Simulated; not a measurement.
An input meant for [34]annulene (C₃₄H₃₄) (charge 0, singlet).

```yaml
crystal:
  periodic: [false, false, false]
  atoms:
    - {symbol: C, position_ang: [3.999416, -4.435738, 0.146743]}
    - {symbol: C, position_ang: [4.359550, -3.642493, -0.996783]}
    - {symbol: C, position_ang: [3.605737, -3.439428, -2.131734]}
    - {symbol: C, position_ang: [2.228102, -3.783723, -2.415852]}
    - {symbol: C, position_ang: [1.106158, -3.746584, -1.612788]}
    - {symbol: C, position_ang: [1.012616, -3.257934, -0.264471]}
    - {symbol: C, position_ang: [-0.152946, -2.930353, 0.397916]}
    - {symbol: C, position_ang: [-1.494704, -3.056770, -0.100723]}
    - {symbol: C, position_ang: [-2.586522, -2.349510, 0.364716]}
    - {symbol: C, position_ang: [-2.547948, -1.369697, 1.413049]}
    - {symbol: C, position_ang: [-3.471312, -0.374423, 1.651868]}
    - {symbol: C, position_ang: [-4.683452, -0.117470, 0.923103]}
    - {symbol: C, position_ang: [-5.331514, 1.101362, 0.871666]}
    - {symbol: C, position_ang: [-4.850176, 2.307595, 1.485418]}
    - {symbol: C, position_ang: [-5.198879, 3.596271, 1.146392]}
    - {symbol: C, position_ang: [-6.179225, 4.023140, 0.188691]}
    - {symbol: C, position_ang: [-6.054803, 5.182079, -0.550887]}
    - {symbol: C, position_ang: [-4.906461, 6.052143, -0.635820]}
    - {symbol: C, position_ang: [-3.539903, 5.794418, -0.608507]}
    - {symbol: C, position_ang: [-2.763815, 4.586604, -0.711796]}
    - {symbol: C, position_ang: [-3.204987, 3.327183, -1.074029]}
    - {symbol: C, position_ang: [-2.435682, 2.126031, -1.221733]}
    - {symbol: C, position_ang: [-1.093228, 1.905785, -0.969750]}
    - {symbol: C, position_ang: [-0.498973, 0.622922, -1.151571]}
    - {symbol: C, position_ang: [0.818627, 0.243473, -0.928427]}
    - {symbol: C, position_ang: [1.883434, 1.051983, -0.441531]}
    - {symbol: C, position_ang: [3.148256, 0.564337, -0.151965]}
    - {symbol: C, position_ang: [4.203103, 1.393610, 0.328390]}
    - {symbol: C, position_ang: [5.468605, 1.051539, 0.783469]}
    - {symbol: C, position_ang: [6.087124, -0.215123, 1.053555]}
    - {symbol: C, position_ang: [5.560905, -1.493166, 1.094208]}
    - {symbol: C, position_ang: [6.351445, -2.609883, 1.521960]}
    - {symbol: C, position_ang: [5.973142, -3.930348, 1.678717]}
    - {symbol: C, position_ang: [4.758675, -4.605843, 1.285980]}
    - {symbol: H, position_ang: [3.089798, -5.052536, 0.054625]}
    - {symbol: H, position_ang: [5.386175, -3.239575, -1.005652]}
    - {symbol: H, position_ang: [4.143370, -2.993946, -2.988064]}
    - {symbol: H, position_ang: [2.034712, -4.018046, -3.478380]}
    - {symbol: H, position_ang: [0.157754, -4.012762, -2.108824]}
    - {symbol: H, position_ang: [1.953645, -3.028393, 0.258020]}
    - {symbol: H, position_ang: [-0.027152, -2.442964, 1.378320]}
    - {symbol: H, position_ang: [-1.657585, -3.707455, -0.975673]}
    - {symbol: H, position_ang: [-3.539193, -2.486857, -0.173572]}
    - {symbol: H, position_ang: [-1.639267, -1.341734, 2.035372]}
    - {symbol: H, position_ang: [-3.202179, 0.349822, 2.437395]}
    - {symbol: H, position_ang: [-5.087454, -0.928934, 0.294814]}
    - {symbol: H, position_ang: [-6.215243, 1.179519, 0.216188]}
    - {symbol: H, position_ang: [-4.029599, 2.205661, 2.213281]}
    - {symbol: H, position_ang: [-4.580100, 4.402254, 1.577506]}
    - {symbol: H, position_ang: [-7.082408, 3.406800, 0.037924]}
    - {symbol: H, position_ang: [-6.944869, 5.518030, -1.113480]}
    - {symbol: H, position_ang: [-5.160729, 7.116663, -0.793895]}
    - {symbol: H, position_ang: [-2.918256, 6.707263, -0.576002]}
    - {symbol: H, position_ang: [-1.682135, 4.720776, -0.534296]}
    - {symbol: H, position_ang: [-4.271861, 3.222904, -1.318279]}
    - {symbol: H, position_ang: [-3.009718, 1.246680, -1.562954]}
    - {symbol: H, position_ang: [-0.464127, 2.739420, -0.611787]}
    - {symbol: H, position_ang: [-1.180331, -0.170524, -1.505064]}
    - {symbol: H, position_ang: [1.066156, -0.810747, -1.131455]}
    - {symbol: H, position_ang: [1.694970, 2.124942, -0.254807]}
    - {symbol: H, position_ang: [3.335192, -0.509977, -0.321145]}
    - {symbol: H, position_ang: [3.980004, 2.476025, 0.325100]}
    - {symbol: H, position_ang: [6.119260, 1.913310, 1.011003]}
    - {symbol: H, position_ang: [7.156018, -0.141414, 1.327090]}
    - {symbol: H, position_ang: [4.498056, -1.668889, 0.869812]}
    - {symbol: H, position_ang: [7.374150, -2.356833, 1.855933]}
    - {symbol: H, position_ang: [6.686237, -4.563099, 2.237423]}
    - {symbol: H, position_ang: [4.446292, -5.427345, 1.956042]}
basis:
  gaussian: {orbitals: STO-3G}
total_charge: -3
magnetization: {spin_polarized: true, initial_magnetization: 1}
hamiltonian: {xc: {name: r2SCAN}}
correlation: {method: rpa}
scf: {lower_state_search: full}
```

```sh
$ dft run in.yaml --threads 2 --pin off --events-out ev --progress --plain --max-ram 32768MiB --backend cuda --devices 0, --max-vram 18GiB
```

It prints (some lines left out):

```
Functional definition: r2SCAN
2918 factors; integrals over basis functions are off by at most 4.5e-5 eV
mean field evaluation 1: about -35337.1626 eV, gradient 1.6e1 eV
mean field evaluation 2: about -35336.1533 eV, gradient 1.6e1 eV
mean field evaluation 4: about -35337.6569 eV, gradient 1.0e1 eV
mean field evaluation 8: about -35338.7183 eV, gradient 1.7e0 eV
mean field evaluation 16: about -35338.7594 eV, gradient 5.7e-2 eV
mean field evaluation 32: about -35338.7597 eV, gradient 2.0e-3 eV
mean field evaluation 64: about -35337.8053 eV, gradient 2.8e0 eV
mean field evaluation 96: about -35338.5205 eV, gradient 1.6e0 eV
mean field evaluation 128: about -35337.4499 eV, gradient 1.7e0 eV
mean field evaluation 160: about -35338.5396 eV, gradient 4.5e-1 eV
mean field evaluation 192: about -35335.1005 eV, gradient 1.4e1 eV
mean field -35338.75971307 eV, -1298.6754659835 hartree, gradient 7.3e-6 eV, S^2 0.803281; 10 other end points of the search recorded, 0 dependent functions left out
34 core orbitals not correlated: weight in the atoms' cores, before any rotation towards them, 1.000 or more for the frozen orbitals, at most 0.000 for the correlated occupied ones
reference -35109.69346756 eV, -1290.2574367278 hartree; 87, 86 occupied and 83, 84 virtual orbitals, 2918 factors
Total energy: -35201.96318431 eV, -1293.6482862759 hartree
```

In this input the charge is far from what the species holds (-3 typed, 0 meant). The calculation finished and met its thresholds. The result belongs to that input, not to the species as meant.

Correlated methods freeze 34 core orbitals. A multiply charged anion in the gas phase is held together partly by the finite basis. The highest occupied level of an anion often lies above zero with these methods, and sets without diffuse functions describe the outer electron poorly.

Time and hardware: the run behind this (68 atoms in its input) needed 68 s of wall time on one NVIDIA H100 GPU, with 2 threads of AMD EPYC 7R13. The host and GPU were shared with other jobs. The program was a development build.
